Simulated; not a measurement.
Values are calculated unless marked as measured or tabulated.
Pa XXXV, configuration [Kr] 4d10 4f11.

Code: a radial shooting solver on a logarithmic mesh with Libxc functionals. Model: non-relativistic Kohn-Sham, LDA (Slater exchange, Perdew-Wang correlation), spin-unpolarised, spherical densities, point nucleus; relativity is left out, which matters for an element this heavy.

Energy parts (eV):
part                       energy
total                  -664735.86
kinetic                 664590.45
electron-nucleus      -1512217.77
Hartree                 193051.61
exchange-correlation    -10160.15

Orbitals (lengths in bohr, moments of r in powers of bohr; r(max) is where P^2 peaks; r(90%) holds 90 % of the orbital's charge):
orbital  occ.  eigenvalue (eV)      <r^2>   r(max)       <r^4>  r(90%)
1s          2        -99250.44  0.0003692  0.01104   3.431e-07  0.0295
2s          2        -18080.79   0.005671  0.05974  0.00005372   0.107
2p          6        -17528.25   0.004163  0.04622  0.00003329  0.0946
3s          2        -5336.504    0.03406   0.1614    0.001714   0.252
3p          6        -5067.262    0.03106   0.1512    0.001485   0.244
3d         10        -4563.917    0.02350   0.1178   0.0009473   0.219
4s          2        -2073.907     0.1467   0.3481     0.03011   0.512
4p          6        -1949.509     0.1461   0.3442     0.03040   0.515
4d         10        -1718.671     0.1420   0.3300     0.03004   0.516
4f         11        -1403.925     0.1258   0.2760     0.02608   0.502
5s          0        -1085.050     0.4806   0.6610      0.3092   0.911
5p          0        -1028.789     0.4963   0.6698      0.3321   0.928

The highest occupied level is 4f at -1403.9 eV. For comparison, the ionisation energy in NIST's Atomic Spectra Database is 1370 eV (theoretical). In exact Kohn-Sham theory the highest level is minus the ionisation energy, but local and semilocal functionals leave it too shallow, through self-interaction and a potential that decays too fast; potentials with the right tail come closer. The density falls to 0.001 e/bohr^3 at r = 1.08 bohr.

Beside tabulated values, note that spin-unpolarised runs miss the spin-polarisation part of the exchange energy of open shells.

The run behind this took 0.08 s (wall time) on one thread (processor not recorded).
